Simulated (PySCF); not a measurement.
Isomers of [C6H11F3P]+.

All values: PBE0/pcSseg-1 (PySCF) at GFN2-xTB geometries, gas phase, one conformer each.

Question: Rank by the lowest IAO charge on any atom, highest value first.
A. `[CH3:1][CH:2]([CH3:3])[P@@H+:4]1[CH2:5][C@H:6]1[C:7]([F:8])([F:9])[F:10]` (charge +1) with C1–C2–P4–C5 153°
B. `[CH2:1]=[C:2]([CH3:3])[PH2+:4][CH2:5][CH2:6][C:7]([F:8])([F:9])[F:10]` (charge +1) with C1–C2–P4–C5 -127°, C2–P4–C5–C6 56°, P4–C5–C6–C7 53°
C. `[CH3:1][P@H+:2]([CH2:3][C:4]([F:5])([F:6])[F:7])[CH:8]1[CH2:9][CH2:10]1` (charge +1) with C1–P2–C3–C4 56°, C1–P2–C8–C9 -90°

Answer: A (-0.429 e), B (-0.463 e), C (-0.643 e).

Question: Rank by HOMO energy, lowest first.
A. `[CH3:1][P@@H+:2]1[CH2:3][CH2:4][CH2:5][C@@H:6]1[C:7]([F:8])([F:9])[F:10]` (charge +1) with C1–P2–C3–C4 -141°, P2–C3–C4–C5 40°, C3–C4–C5–C6 -50°, C4–C5–C6–C7 157°
B. `[CH2:1]=[C:2]([CH3:3])[PH2+:4][CH2:5][CH2:6][C:7]([F:8])([F:9])[F:10]` (charge +1) with C1–C2–P4–C5 -127°, C2–P4–C5–C6 56°, P4–C5–C6–C7 53°
C. `[CH3:1][CH2:2][P@@H+:3]1[CH2:4][CH2:5][C@@H:6]1[C:7]([F:8])([F:9])[F:10]` (charge +1) with C1–C2–P3–C4 176°, C2–P3–C4–C5 -136°, P3–C4–C5–C6 15°, C4–C5–C6–C7 96°, C2–P3–C6–C5 138°
D. `[CH3:1][P@H+:2]([CH2:3][C:4]([F:5])([F:6])[F:7])[CH:8]1[CH2:9][CH2:10]1` (charge +1) with C1–P2–C3–C4 56°, C1–P2–C8–C9 -90°
E. `[CH3:1][CH2:2][CH2:3][P@H+:4]([CH3:5])[C:6]([F:7])=[C:8]([F:9])[F:10]` (charge +1) with C1–C2–C3–P4 -54°, C2–C3–P4–C5 -55°, C3–P4–C6–F7 62°
F. `[CH2:1]=[CH:2][P@H+:3]([CH3:4])[CH2:5][CH2:6][C:7]([F:8])([F:9])[F:10]` (charge +1) with C1–C2–P3–C4 -119°, C2–P3–C5–C6 -54°, P3–C5–C6–C7 -53°

Answer: A (-14.39 eV), C (-14.16 eV), D (-13.55 eV), F (-13.04 eV), B (-12.65 eV), E (-12.27 eV).

All values together:

| SMILES | HOMO (eV) | LUMO (eV) | lowest IAO charge (e) | highest IAO charge (e) | lowest Hirshfeld charge (e) | highest Hirshfeld charge (e) |
| --- | --- | --- | --- | --- | --- | --- |
| C=C(C)[PH2+]CCC(F)(F)F | -12.65 | -5.43 | -0.463 (C) | +0.905 (P) | -0.101 (C) | +0.438 (P) |
| C=C[P@H+](C)CCC(F)(F)F | -13.04 | -5.47 | -0.643 (C) | +1.071 (P) | -0.122 (C) | +0.455 (P) |
| CCC[P@H+](C)C(F)=C(F)F | -12.27 | -5.06 | -0.640 (C) | +1.063 (P) | -0.115 (C) | +0.463 (P) |
| C[P@H+](CC(F)(F)F)C1CC1 | -13.55 | -4.07 | -0.643 (C) | +1.091 (P) | -0.122 (C) | +0.467 (P) |
| C[P@@H+]1CCC[C@@H]1C(F)(F)F | -14.39 | -4.63 | -0.634 (C) | +1.035 (P) | -0.120 (C) | +0.474 (P) |
| CC[P@@H+]1CC[C@@H]1C(F)(F)F | -14.16 | -5.22 | -0.450 (C) | +1.012 (P) | -0.097 (C) | +0.470 (P) |
| CC(C)[P@@H+]1C[C@H]1C(F)(F)F | -14.20 | -5.47 | -0.429 (C) | +0.924 (P) | -0.100 (C) | +0.441 (P) |

Conformers: `[CH2:1]=[C:2]([CH3:3])[PH2+:4][CH2:5][CH2:6][C:7]([F:8])([F:9])[F:10]` (charge +1) with C1–C2–P4–C5 -127°, C2–P4–C5–C6 56°, P4–C5–C6–C7 53°; `[CH2:1]=[CH:2][P@H+:3]([CH3:4])[CH2:5][CH2:6][C:7]([F:8])([F:9])[F:10]` (charge +1) with C1–C2–P3–C4 -119°, C2–P3–C5–C6 -54°, P3–C5–C6–C7 -53°; `[CH3:1][CH2:2][CH2:3][P@H+:4]([CH3:5])[C:6]([F:7])=[C:8]([F:9])[F:10]` (charge +1) with C1–C2–C3–P4 -54°, C2–C3–P4–C5 -55°, C3–P4–C6–F7 62°; `[CH3:1][P@H+:2]([CH2:3][C:4]([F:5])([F:6])[F:7])[CH:8]1[CH2:9][CH2:10]1` (charge +1) with C1–P2–C3–C4 56°, C1–P2–C8–C9 -90°; `[CH3:1][P@@H+:2]1[CH2:3][CH2:4][CH2:5][C@@H:6]1[C:7]([F:8])([F:9])[F:10]` (charge +1) with C1–P2–C3–C4 -141°, P2–C3–C4–C5 40°, C3–C4–C5–C6 -50°, C4–C5–C6–C7 157°; `[CH3:1][CH2:2][P@@H+:3]1[CH2:4][CH2:5][C@@H:6]1[C:7]([F:8])([F:9])[F:10]` (charge +1) with C1–C2–P3–C4 176°, C2–P3–C4–C5 -136°, P3–C4–C5–C6 15°, C4–C5–C6–C7 96°, C2–P3–C6–C5 138°; `[CH3:1][CH:2]([CH3:3])[P@@H+:4]1[CH2:5][C@H:6]1[C:7]([F:8])([F:9])[F:10]` (charge +1) with C1–C2–P4–C5 153°.

Cost: 7 timed runs behind this (PBE0/pcSseg-1 NMR shielding; inputs of 21 atoms) needed 42 s to 2.4 min of wall time each (median 2.2 min), on one thread of various Arm Neoverse and Intel Xeon processors (where recorded). Some hosts were shared, so the times are rough.
